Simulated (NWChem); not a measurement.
System: BH$_{2}$OCl$_{3}$; SMILES of its parts ClB(Cl)Cl.O

```xyz
7

B      0.0404    -0.0664     0.0000
Cl    -0.8414     0.3884    -1.5315
Cl     1.7982     0.2770     0.0000
Cl    -0.8414     0.3884     1.5315
O     -0.1098    -1.7159     0.0000
H     -0.6431    -1.9271     0.7870
H     -0.6431    -1.9271    -0.7870
```
Atoms are numbered in this order, from 1.

Computed with NWChem. Medium grid unless said otherwise, to which SCAN and Minnesota functionals are sensitive. Structure relaxed at the PBE0/def2-SVP level. Hybrids' shares of exact exchange are those that their runs print; pure functionals count as 0. The functionals differ in more than this share.

```csv
row,share of exact exchange,orbital gap (eV)
PBE/def2-SVP,0.00,5.73
OLYP/def2-SVP,0.00,5.60
TPSSh/def2-SVP,0.10,withheld
B3LYP/def2-SVP,0.20,7.41
PBE0/def2-SVP,0.25,8.16
M05-2X/def2-SVP,0.56,10.61
Hartree-Fock/def2-SVP,1.00,14.76
```

### Question
Fit a straight line of the last column on the one before it, predict the withheld value, and compare with the run.

### Answer

1. Means of the 6 shown rows: x = 0.335, y = 8.712. Slope Σ(x − x̄)(y − ȳ)/Σ(x − x̄)² = 6.713/0.7428 = 9.038; intercept 5.684.
2. The shown rows scatter about the line by 0.117 (root mean square); the largest residual is +0.22, at PBE0/def2-SVP.
3. At x = 0.10 (TPSSh/def2-SVP; inside the shown range) the line gives 6.59.
4. The run gives 7.08, +0.49 from the line, 4.2 times the scatter.
